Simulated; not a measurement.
Species: O II. Configuration: [He] 2s2 2p3.

Calculated with a radial shooting solver on a logarithmic mesh with Libxc functionals: scalar-relativistic Kohn-Sham, MS2 meta-GGA, spin-unpolarised, spherical densities, finite nucleus; meta-GGA in the generalised Kohn-Sham scheme; Fermi nuclear charge, rms radius 2.6991 fm.

Energy parts (eV):
| part | energy |
|---|---|
| total | -2026.175 |
| kinetic | 2023.825 |
| electron-nucleus | -4700.038 |
| Hartree | 865.075 |
| exchange-correlation | -215.037 |

Orbitals (lengths in bohr, moments of r in powers of bohr; <r^-3> diverges for s and p1/2):
| orbital | occ. | eigenvalue (eV) | <r^-3> |
|---|---|---|---|
| 1s | 2 | -537.6949 | - |
| 2s | 2 | -41.1280 | - |
| 2p | 3 | -24.4622 | 6.028 |

The highest occupied level is 2p at -24.462 eV. For comparison, the ionisation energy in NIST's Atomic Spectra Database is 35.121 eV (measured). In exact Kohn-Sham theory the highest level is minus the ionisation energy, but local and semilocal functionals leave it too shallow, through self-interaction and a potential that decays too fast; potentials with the right tail come closer. The density falls to 0.001 e/bohr^3 at r = 2.86 bohr. The electron density at the nucleus is 323.3 e/bohr^3 (large components only). Summed over all electrons, <r^2> = 7.608 bohr^2, which gives a Langevin (diamagnetic) susceptibility term of -6.03 x 10^-6 cm^3/mol.

Beside tabulated values, note that spin-unpolarised runs miss the spin-polarisation part of the exchange energy of open shells.

Cost: the calculation behind this took 0.05 s (wall time) on one thread (processor not recorded).
